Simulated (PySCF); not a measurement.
Job file and geometry (Å, from GFN2-xTB) of an NMR shielding run on `NB([C@@H](N=C)/C=C/Br)N`, C4H9BBrN3, PySCF 2.14.0, density-fitted response routines, GIAO PBE0/pcSseg-1 NMR shielding, non-relativistic, gas phase; density fitting, a coarse starting grid and PySCF grid level 2 are the driver's defaults:

```
$ OMP_NUM_THREADS=1 python probes_run.py task.json out

{"job": {"kind": "nmr", "xc": "PBE0", "basis": "pcSseg-1"}, "charge": 0, "multiplicity": 1}
C      2.551923     0.197426     0.854961
N      1.698547     0.138444    -0.057768
C      0.310866     0.332689     0.225950
C     -0.270509     1.242107    -0.804633
C     -1.162795     2.178004    -0.537939
Br    -1.938857     3.259023    -1.892196
B     -0.471375    -1.092214     0.061851
N     -1.658419    -1.294119     0.773633
N      0.057873    -2.044622    -0.806480
H      2.325241     0.419481     1.904977
H      3.586993     0.013117     0.606211
H      0.143119     0.744094     1.237305
H      0.078008     1.072190    -1.812606
H     -1.544508     2.403049     0.444766
H     -2.210615    -2.129740     0.697694
H     -2.068930    -0.605451     1.376430
H      0.919916    -1.885382    -1.296380
H     -0.355236    -2.941779    -0.987435
```

Question: What does the program print?

Answer: 
```
coarse grid: 70840 points
cycle   1  E = -2920.0369617137  dE =  2.150e-02  |g| = 8.825e-01  |ddm| = 3.916e+00
cycle   2  E = -2919.9821958929  dE =  5.477e-02  |g| = 8.393e-01  |ddm| = 1.072e+00
cycle   3  E = -2920.1004205830  dE = -1.182e-01  |g| = 3.111e-01  |ddm| = 8.664e-01
cycle   4  E = -2920.1204668225  dE = -2.005e-02  |g| = 1.093e-01  |ddm| = 2.952e-01
cycle   5  E = -2920.1229645078  dE = -2.498e-03  |g| = 1.662e-02  |ddm| = 8.212e-02
cycle   6  E = -2920.1230161779  dE = -5.167e-05  |g| = 3.337e-03  |ddm| = 1.313e-02
cycle   7  E = -2920.1230185434  dE = -2.365e-06  |g| = 9.781e-04  |ddm| = 4.287e-03
final grid: 150440 points
cycle   8  E = -2920.1229741410  dE =  3.653e-09  |g| = 1.215e-03  |ddm| = 3.087e-03
cycle   9  E = -2920.1229736843  dE =  4.567e-07  |g| = 1.843e-03  |ddm| = 2.472e-03
cycle  10  E = -2920.1229744784  dE = -7.941e-07  |g| = 2.524e-04  |ddm| = 1.501e-03
cycle  11  E = -2920.1229744948  dE = -1.637e-08  |g| = 4.248e-05  |ddm| = 2.738e-04
cycle  12  E = -2920.1229744951  dE = -3.333e-10  |g| = 1.598e-05  |ddm| = 4.049e-05
converged SCF energy = -2920.1229744951

GIAO shielding tensors (ppm)
atom      isotropic    diamagn.    paramagn.     s11        s22        s33       span
  0 C       36.538     253.703    -217.165    -60.855     52.475    117.993    178.848
  1 N     -145.846     329.106    -474.951   -509.885   -176.720    249.068    758.953
  2 C      110.726     248.883    -138.157     96.577    100.227    135.374     38.798
  3 C       34.110     253.835    -219.725    -76.177     50.924    127.583    203.760
  4 C       67.432     251.473    -184.041    -20.680     95.935    127.041    147.721
  5 Br    2124.526    3121.200    -996.674   1625.352   1831.229   2916.999   1291.647
  6 B       74.830     194.833    -120.002     44.665     68.863    110.963     66.298
  7 N      207.490     316.902    -109.411    165.178    209.196    248.097     82.919
  8 N      202.584     317.329    -114.746    153.631    215.946    238.174     84.543
  9 H       24.149      31.066      -6.917     21.259     24.035     27.152      5.893
 10 H       24.642      28.987      -4.345     22.852     23.880     27.193      4.341
 11 H       28.187      35.229      -7.041     27.191     28.366     29.005      1.814
 12 H       24.666      31.141      -6.475     20.707     23.005     30.286      9.580
 13 H       25.746      31.089      -5.343     20.548     26.059     30.631     10.084
 14 H       29.669      30.449      -0.781     23.439     26.553     39.013     15.574
 15 H       29.647      32.852      -3.204     23.711     28.024     37.206     13.495
 16 H       28.720      32.267      -3.546     22.003     27.894     36.264     14.261
 17 H       29.564      30.457      -0.893     23.769     26.340     38.583     14.813
```

Relativistic effects, spin–orbit coupling among them, are left out; they matter for Br and for the light atoms bonded to it.

Size and cost of the density-fitted run: 222 basis functions, 51 s wall time on 1 thread of an Arm Neoverse V1, shared host; peak memory 1.1 GiB.
